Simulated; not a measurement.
Basis sets compared for C24H48O18Sn6 (started as a model of: [RSn(O)(O2CR')]6, R = Et, R' = Me). The state is a singlet with charge 0. Geometry PBE-D4/def2-SVP. The program on 11 threads of AMD EPYC 7R13 on a shared host and a whole NVIDIA H100 80GB HBM3; times are rough, and most runs start from earlier orbitals.

Cartesian coordinates in Å:
```
Sn -1.590 1.046 1.709
O -1.953 0.876 -0.393
Sn -1.656 -0.735 -1.762
O -0.146 -1.974 -0.903
Sn 0.504 -2.251 1.121
O -0.106 -0.447 2.104
O 0.146 1.974 0.903
Sn -0.504 2.251 -1.121
O 0.106 0.447 -2.104
Sn 1.590 -1.046 -1.709
O 1.953 -0.877 0.393
Sn 1.656 0.735 1.762
C -3.445 0.262 2.514
C -3.492 -1.234 2.782
O -2.603 3.025 1.600
O -1.841 3.870 -0.366
C -2.546 3.912 0.691
C -3.434 5.128 0.868
O -1.033 1.899 3.690
O 1.238 1.822 3.649
C 0.119 2.114 4.181
C 0.172 2.753 5.554
C -3.447 -1.876 -1.312
C -4.217 -2.344 -2.543
O -2.718 0.528 -3.250
O -1.805 2.580 -2.899
C -2.566 1.765 -3.509
C -3.346 2.309 -4.689
O -1.238 -1.822 -3.650
O 1.033 -1.898 -3.690
C -0.119 -2.114 -4.181
C -0.171 -2.754 -5.554
C -0.898 -3.764 1.788
C -1.199 -4.818 0.728
O 1.841 -3.870 0.366
O 2.603 -3.025 -1.600
C 2.546 -3.912 -0.691
C 3.434 -5.128 -0.868
O 1.805 -2.580 2.900
O 2.718 -0.528 3.250
C 2.566 -1.765 3.509
C 3.346 -2.309 4.689
C 0.898 3.764 -1.788
C 1.199 4.818 -0.728
C 3.445 -0.262 -2.514
C 3.492 1.234 -2.781
C 3.447 1.876 1.312
C 4.216 2.345 2.542
H -3.578 0.863 3.435
H -4.208 0.589 1.781
H -4.455 -1.524 3.255
H -3.405 -1.825 1.848
H -2.680 -1.560 3.463
H -3.642 5.307 1.939
H -2.978 6.016 0.396
H -4.399 4.931 0.356
H 0.283 1.949 6.310
H 1.054 3.414 5.638
H -0.760 3.307 5.765
H -3.103 -2.722 -0.682
H -4.042 -1.192 -0.674
H -5.135 -2.898 -2.251
H -4.523 -1.487 -3.175
H -3.603 -3.012 -3.178
H -3.480 3.402 -4.600
H -2.771 2.100 -5.615
H -4.321 1.794 -4.778
H -0.295 -1.951 -6.310
H 0.764 -3.299 -5.770
H -1.049 -3.422 -5.633
H -0.406 -4.187 2.686
H -1.801 -3.219 2.121
H -1.935 -5.561 1.107
H -1.617 -4.371 -0.197
H -0.282 -5.368 0.437
H 3.643 -5.307 -1.939
H 4.399 -4.932 -0.355
H 2.977 -6.017 -0.397
H 3.483 -3.401 4.599
H 4.319 -1.792 4.781
H 2.768 -2.103 5.614
H 1.801 3.220 -2.122
H 0.405 4.188 -2.686
H 1.934 5.561 -1.107
H 0.282 5.367 -0.435
H 1.618 4.370 0.196
H 4.208 -0.589 -1.781
H 3.578 -0.862 -3.435
H 4.456 1.525 -3.253
H 2.681 1.561 -3.463
H 3.404 1.825 -1.847
H 4.043 1.191 0.675
H 3.103 2.721 0.680
H 5.135 2.898 2.250
H 3.603 3.015 3.175
H 4.522 1.489 3.175
```

In the def2 sets Sn takes a core potential; there is no spin–orbit coupling. Single mean-field runs in def2-SVP, def2-TZVP are fitted with def2-universal-jkfit.

Binding counts from free atoms (Sn triplet, O triplet, C triplet, H doublet) in the same basis, without a counterpoise term.

| level | functions | energy (Eh) | HOMO (eV) | LUMO (eV) | binding per atom (eV) | wall time |
| --- | --- | --- | --- | --- | --- | --- |
| PBE-D4/def2-SVP (with forces) | 984 | -3579.7671 | -5.74 | -1.91 | 4.50 | 6 s |
| PBE0-D4/def2-SVP | 984 | -3579.8947 | -7.02 | -1.16 | 4.38 | 7 s |

Estimate the rows for PBE-D4/def2-TZVP, PBE0-D4/def2-TZVP.


```csv
level,functions,energy (Eh),HOMO (eV),LUMO (eV),binding per atom (eV),wall time
PBE-D4/def2-TZVP,1890,-3582.4396,-5.80,-2.06,4.45,10 s
PBE0-D4/def2-TZVP,1890,-3582.5393,-7.01,-1.25,4.33,17 s
```
